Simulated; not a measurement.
Values are calculated unless marked as measured or tabulated.
The silver ion Ag21+, 26 electrons, occupied as [Ar] 3d8.

Code: a radial shooting solver on a logarithmic mesh with Libxc functionals. Model: Dirac Kohn-Sham, PBE, spin-unpolarised, spherical densities, finite nucleus; open shells are shared between the two j in proportion to 2j + 1; Fermi nuclear charge, rms radius 4.5454 fm.

Energy parts (hartree):
part                        energy
total                  -5102.07848
kinetic                 5348.01295
electron-nucleus      -11694.89524
Hartree                 1371.47242
exchange-correlation    -126.66861

Orbitals (lengths in bohr, moments of r in powers of bohr; <r^-3> diverges for s and p1/2; r(90%) holds 90 % of the orbital's charge):
| orbital | occ. | eigenvalue (hartree) | r(90%) | <r^2> | <r^4> | <r^-3> |
|---|---|---|---|---|---|---|
| 1s1/2 | 2 | -955.7180 | 0.0558 | 0.001308 | 4.450e-06 | - |
| 2s1/2 | 2 | -161.8684 | 0.208 | 0.02128 | 0.0007796 | - |
| 2p1/2 | 2 | -152.3136 | 0.186 | 0.01590 | 0.0005067 | - |
| 2p3/2 | 4 | -145.8394 | 0.193 | 0.01720 | 0.0005834 | 3512 |
| 3s1/2 | 2 | -47.90218 | 0.524 | 0.1456 | 0.03191 | - |
| 3p1/2 | 2 | -44.14034 | 0.519 | 0.1392 | 0.03048 | - |
| 3p3/2 | 4 | -42.90189 | 0.533 | 0.1468 | 0.03374 | 684.2 |
| 3d3/2 | 3.2 | -36.41046 | 0.505 | 0.1230 | 0.02685 | 108.0 |
| 3d5/2 | 4.8 | -36.14996 | 0.509 | 0.1251 | 0.02769 | 101.8 |
| 4s1/2 | 0 | -21.81624 | 1.05 | 0.6183 | 0.5296 | - |
| 4p1/2 | 0 | -20.37088 | 1.07 | 0.6368 | 0.5700 | - |
| 4p3/2 | 0 | -20.00681 | 1.09 | 0.6601 | 0.6113 | 203.2 |
| 4d3/2 | 0 | -17.64188 | 1.12 | 0.6804 | 0.6725 | 31.10 |
| 4d5/2 | 0 | -17.56645 | 1.13 | 0.6870 | 0.6850 | 29.33 |
| 4f5/2 | 0 | -15.12703 | 1.11 | 0.6361 | 0.6172 | 5.867 |
| 4f7/2 | 0 | -15.11205 | 1.11 | 0.6382 | 0.6206 | 5.810 |

The highest occupied level is 3d5/2 at -983.69 eV. The density falls to 0.001 e/bohr^3 at r = 1.11 bohr.

Timing: the run behind this needed 0.1 s of wall time on one thread (processor not recorded).
